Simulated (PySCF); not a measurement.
## Electron correlation in Th³⁺ (thorium, charge +3)

[Rn] 5f1, 2F determinant. Computed with PySCF 2.14 in cc-pVDZ-X2C (9s8p6d4f1g, 100 functions), with scalar relativity by spin-free X2C-1e. Frozen: [Kr] 4d10 4f14; 27 electrons correlated.

```
  level  correlation energy (mhartree)
   CCSD                        -516.32
    (T)                         -10.41
CCSD(T)                        -526.73
```

Diagnostics: T1 = 0.0045, D1 = 0.0284, largest double amplitude 0.020.

Task: Is a single reference adequate?

Result: Yes, within this model without spin-orbit coupling: T1 lies below 0.03 and no double amplitude reaches 0.07.

This basis was not built for core-valence correlation, so the inner-shell part is incomplete.
